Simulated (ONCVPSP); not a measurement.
## PBE ONCV dataset for La, scalar-relativistic all-electron reference.

```
Element                 : La (Z = 57)
Generator               : ONCVPSP 4.0.1
Type                    : optimised norm-conserving Vanderbilt (ONCV)
Functional              : PBE
Relativity              : scalar-relativistic
Frozen core             : [Kr] 4d10
Valence charge          : 11
Reference configuration : 5s2 5p6 5d1 6s1 6p1
Partial waves           : 5s+6s: rc 2.90 bohr, ncon 5, nbas 9, qcut 5.4 1/bohr, 2 projectors; 5p+6p: rc 2.85 bohr, ncon 3, nbas 6, qcut 3.9 1/bohr, 2 projectors; 5d: rc 3.15 bohr, ncon 3, nbas 8, qcut 4.6 1/bohr, 2 projectors, debl 1.4 Ha; f scattering state at 0.16 Ha: rc 2.70 bohr, ncon 4, nbas 9, qcut 4.1 1/bohr, 2 projectors, debl 1.1 Ha
Local potential         : polynomial inside 2.05 bohr (lpopt 5, dvloc0 2 Ha)
Core correction         : none
```

In the f channel the program set the typed energies aside and used -0.200, 0.900 Ha.

All-electron outer shells of the reference configuration (PBE, scalar-relativistic, ld1.x):

```csv
shell,level (eV),outermost node (bohr),outermost maximum (bohr)
4d,-104.97,0.32,0.68
5s,-40.03,0.77,1.41
5p,-23.49,0.83,1.58
6s,-4.28,1.86,3.79
5d,-3.96,0.95,2.19
6p,-1.86,2.20,4.93
```

Calculated quality:

```
Cutoffs needed           : 8.8 Ha and 11 Ha (the cutoffs (Ha) at which the residual kinetic energy of the hardest occupied pseudo-wave falls to 1 and 0.1 mHa per electron) The cutoffs count occupied waves only; projector 2 of the f channel, the hardest unoccupied one, needs 58 Ha at the loose tolerance.
Ghost test               : no bound ghost flagged but for a GHOST(-) flag that falls on a real empty level of the atom; no localised positive-energy state flagged
Largest excitation error : -3.3 meV (all-electron minus pseudo) for 5s2 5p6 5d1 6s0 6p0, out of 4 test configurations
```

Generation and tests took about 5.9 s on one core of a shared server CPU.
